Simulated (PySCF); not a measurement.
C5H5Cl, singlet, geometry from GFN2-xTB.

Input for PySCF:
```python
from pyscf import gto, scf, dft

mol = gto.Mole()
mol.atom = '''
    C    -2.63882691   -0.46603135    0.61184362
    C    -1.37957911   -0.30717328    0.36747000
    C    -0.11040490   -0.13187251    0.10978939
    Cl    0.33991289    1.20293330   -0.93507350
    C     0.95225534   -0.96943360    0.63150131
    C     2.24565787   -0.81020742    0.38345182
    H    -3.26505664   -1.08927647   -0.00824812
    H    -3.11941222    0.00682713    1.45478761
    H     0.60039753   -1.77125578    1.26725223
    H     2.60874881   -0.01684803   -0.24707704
    H     2.98218966   -1.47100404    0.80519805
'''
mol.basis = 'def2-sv(p)'
mol.verbose = 4
mol.max_memory = 1800
mol.build()

mf = dft.RKS(mol)
mf.xc = 'camb3lyp'
mf = mf.density_fit(auxbasis='def2-universal-jkfit')
mf.kernel()
```

Task: What does this run give for the HOMO-LUMO gap, HOMO energy, Mulliken (on the basis functions themselves) charges in atom order?

Result: 
The HOMO-LUMO gap is 8.27 eV and the HOMO energy is -7.96 eV. The Mulliken (on the basis functions themselves) charges in atom order is C1 -0.39, C2 0.22, C3 -0.07, Cl4 -0.10, C5 -0.04, C6 -0.19, H7 0.14, H8 0.14, H9 0.08, H10 0.11, H11 0.11.
